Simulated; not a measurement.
All-electron atom: Mc10+ in [Hg] 5f14 6p(1/2: 2, 3/2: 3) 6d(3/2: 4, 5/2: 2) (not the ground configuration).

Calculated with a radial shooting solver on a logarithmic mesh with Libxc functionals: Dirac Kohn-Sham, PBE, spin-unpolarised, spherical densities, finite nucleus; Fermi nuclear charge, rms radius 6.1 fm (estimated from 0.836 A^(1/3) + 0.57 fm).

Energy parts (hartree):
total: -50951.8461
kinetic: 75128.4657
electron-nucleus: -142730.0396
Hartree: 17387.2134
exchange-correlation: -737.4856

Orbitals (lengths in bohr, moments of r in powers of bohr):
| orbital | occ. | eigenvalue (hartree) | <r^2> |
|---|---|---|---|
| 1s1/2 | 2 | -7571.980 | 0.0001280 |
| 2s1/2 | 2 | -1563.666 | 0.001805 |
| 2p1/2 | 2 | -1529.052 | 0.001140 |
| 2p3/2 | 4 | -1064.219 | 0.002288 |
| 3s1/2 | 2 | -425.7338 | 0.01203 |
| 3p1/2 | 2 | -407.6893 | 0.01041 |
| 3p3/2 | 4 | -294.7707 | 0.01638 |
| 3d3/2 | 4 | -265.4521 | 0.01194 |
| 3d5/2 | 6 | -246.8602 | 0.01344 |
| 4s1/2 | 2 | -127.2447 | 0.05407 |
| 4p1/2 | 2 | -118.1488 | 0.05208 |
| 4p3/2 | 4 | -85.68619 | 0.07590 |
| 4d3/2 | 4 | -71.33519 | 0.07166 |
| 4d5/2 | 6 | -66.25552 | 0.07831 |
| 4f5/2 | 6 | -47.46307 | 0.06639 |
| 4f7/2 | 8 | -45.95512 | 0.06928 |
| 5s1/2 | 2 | -37.96884 | 0.2070 |
| 5p1/2 | 2 | -33.80466 | 0.2130 |
| 5p3/2 | 4 | -24.31795 | 0.3055 |
| 5d3/2 | 4 | -18.19518 | 0.3397 |
| 5d5/2 | 6 | -16.87524 | 0.3709 |
| 5f5/2 | 6 | -9.57091 | 0.4779 |
| 5f7/2 | 8 | -9.27408 | 0.4991 |
| 6s1/2 | 2 | -11.68856 | 0.8114 |
| 6p1/2 | 2 | -10.09220 | 0.8983 |
| 6p3/2 | 3 | -7.82824 | 1.306 |
| 6d3/2 | 4 | -5.78795 | 1.726 |
| 6d5/2 | 2 | -5.53279 | 1.874 |

The highest occupied level is 6d5/2 at -150.55 eV. Summed over all electrons, <r^2> = 32.97 bohr^2, which gives a Langevin (diamagnetic) susceptibility term of -26.1 x 10^-6 cm^3/mol.

Timing: the calculation behind this took 0.26 s of wall time on one thread (processor not recorded).
